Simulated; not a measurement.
All-electron atom: Og I in [Rn] 5f14 6d10 7s1 7p6 7d1 (a chosen configuration; the ground configuration is not known). Method: scalar-relativistic Kohn-Sham, PBE, spin-polarised, spherical densities, point nucleus; open shells are filled with parallel spins first (spin-orbit coupling, left out, can overturn this in heavy ions); computed with a radial shooting solver on a logarithmic mesh with Libxc functionals.

Local quantities along the radius. ELF = 1/(1 + alpha^2) is the electron localisation function; alpha = (tau - tau_W)/tau_unif compares the Pauli kinetic energy density with that of the uniform gas (summed over spins); 4 pi r^2 rho is in e/bohr; s = |grad rho|/(2 (3 pi^2)^(1/3) rho^(4/3)) is the reduced gradient. tau is taken from the large components.

r (bohr),ELF,alpha,4 pi r^2 rho,s
0.0006063,1.000,0.009742,68.74,1.237
0.0008552,1.000,0.01368,91.39,1.060
0.001216,1.000,0.02030,119.0,0.9293
0.001729,0.999,0.03218,149.1,0.8440
0.002439,0.997,0.05509,176.2,0.8002
0.003468,0.989,0.1074,194.2,0.7938
0.004931,0.945,0.2406,194.4,0.8187
0.006956,0.745,0.5845,176.7,0.8334
0.00989,0.393,1.243,157.2,0.7038
0.01406,0.370,1.306,168.8,0.3970
0.02,0.652,0.7299,220.2,0.2904
0.02821,0.758,0.5654,252.9,0.3947
0.04011,0.506,0.9879,217.5,0.4834
0.05703,0.384,1.266,205.1,0.2439
0.08044,0.678,0.6887,252.2,0.2497
0.1144,0.485,1.031,203.4,0.4097
0.1626,0.466,1.069,184.8,0.1659
0.2294,0.684,0.6791,181.2,0.3571
0.3262,0.300,1.527,91.00,0.3984
0.4638,0.636,0.7558,88.32,0.2463
0.6543,0.485,1.030,55.53,0.4554
0.9303,0.521,0.9592,30.48,0.4289
1.323,0.495,1.010,15.39,0.6102
1.866,0.400,1.224,6.849,0.6496
2.653,0.609,0.8005,3.241,0.8479
3.773,0.305,1.508,0.9226,1.598
5.322,0.040,4.909,0.2095,1.929
7.567,0.049,4.424,0.1026,1.464
10.76,0.029,5.758,0.04519,2.498
15.18,0.007,12.13,0.01047,5.156
21.58,0.000,52.03,0.0008286,16.20

On this mesh the ELF has minima near r = 0.012, 0.048, 0.14, 0.33, 0.78, 1.6 bohr, which separate the shells, and maxima near 0.028 (0.76), 0.080 (0.68), 0.23 (0.68), 0.46 (0.64), 1.1 (0.57), 2.7 (0.61).

The calculation behind this took 0.44 s of wall time on one thread of AMD EPYC 7R43. The host was shared with other jobs, which can slow a run.
